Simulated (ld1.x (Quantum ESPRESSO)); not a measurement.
## Logarithmic derivatives: tantalum (Ta), TM

Ta, norm-conserving Troullier–Martins (Kleinman–Bylander form), made with ld1.x (Quantum ESPRESSO) 7.5 (BLYP, fully relativistic). Core [Xe] 4f14, reference 5d3 6s0 6p0 (charge +2). Waves: 6p (bound, empty): rc 3.30 bohr; 5d (bound): rc 2.10 bohr; 6s (bound, empty): rc 2.65 bohr. Local part: the s channel. Core correction: none.

Open shells are filled in proportion to 2j + 1 (rel_dist='average').

The phase is arctan(r·u′/u) with u = r·R(r), unwrapped; energies in Ry, scanned from -3 to 5 Ry. A pole is an energy at which the radial function vanishes at the test radius. The pseudo phase is shifted by a multiple of π to meet the all-electron one at the reference energy, and phase errors are pseudo minus all-electron; the curves can meet again beyond the range given. Levels narrower than the energy grid can be missing from the lists of poles.

Problem. For each channel, where are the poles, and over which energies does the pseudopotential scatter like the atom?

Solution.

```csv
channel,radius (bohr),reference energy (Ry),"poles, all-electron","poles, pseudo",unbroken range about the reference energy with phases within 0.05 rad,phase error 1 Ry above the reference energy (rad)
s,3.59,-1.37,"-0.76, 3.73","-0.77, 2.80",below 0.4,-0.006
p1/2,3.59,-0.99,"-0.01, 4.67","-0.05, 3.92",below 1.0,-0.008
p3/2,3.59,-0.91,0.26,"0.18, 3.91",below 0.9,-0.015
d3/2,3.59,-1.38,"-1.25, 1.88","-1.25, 2.33",below -0.3,+0.035
d5/2,3.59,-1.32,"-1.18, 1.96","-1.18, 2.40",below -0.2,+0.034
```

Phases in the p3/2 channel:

```csv
E (Ry),all-electron,pseudo
-3.00,1.360,1.355
-2.76,1.343,1.338
-2.52,1.321,1.317
-2.28,1.292,1.288
-2.04,1.252,1.248
-1.80,1.192,1.187
-1.56,1.091,1.085
-1.32,0.882,0.876
-1.08,0.332,0.329
-0.84,-0.670,-0.670
-0.60,-1.178,-1.183
-0.36,-1.376,-1.384
-0.12,-1.477,-1.489
0.12,-1.542,-1.558
0.36,-1.589,-1.611
0.60,-1.629,-1.660
0.84,-1.667,-1.714
1.08,-1.707,-1.783
1.32,-1.754,-1.895
1.56,-1.817,-2.137
1.80,-1.915,-2.906
2.04,-2.101,-3.993
2.28,-2.561,-4.356
2.52,-3.534,-4.495
2.76,-4.139,-4.569
3.00,-4.370,-4.615
3.24,-4.481,-4.649
3.48,-4.547,-4.675
3.72,-4.591,-4.697
3.96,-4.622,-4.716
4.20,-4.647,-4.735
4.44,-4.668,-4.753
4.68,-4.685,-4.771
4.92,-4.700,-4.792
```

Run time: the run behind this took 4 s of wall time on one thread (processor not recorded).
